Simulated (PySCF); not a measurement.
PySCF input:

```python
from pyscf import gto, scf, dft

mol = gto.M(
    atom='''
    C    -0.86789994   -0.83540611    0.13118365
    C    -1.04687383    0.55543129   -0.27866040
    C     0.22404459    0.09262024    0.43771837
    N     1.42397482    0.01947012   -0.36106316
    H    -1.45285572   -1.50863066    0.73745735
    H    -1.76317123    1.18312905    0.24351333
    H    -0.91103172    0.80014926   -1.32757999
    H     0.32943741    0.39401844    1.48190095
    H     1.96526903    0.87233073   -0.28343865
    H     2.00890372   -0.75316017   -0.06586051
    ''',
    basis='def2-tzvpd',
    charge=0,
    spin=1,
    verbose=4,
)

mf = scf.UHF(mol).density_fit(auxbasis='def2-universal-jkfit')
mf.conv_tol = 1e-9
mf.max_cycle = 100
mf.max_memory = 1500
mf.kernel()
if not mf.converged:
    mf = mf.newton()
    mf.kernel(mf.make_rdm1())
for _ in range(2):
    mo, _, stable, _ = mf.stability(return_status=True)
    if stable:
        break
    mf.kernel(mf.make_rdm1(mo, mf.mo_occ))
mf.analyze()
```

Q: What final total energy does it print?

A: -171.50654 Eh (HF/def2-TZVPD).

It need not be the lowest isomer of its formula.
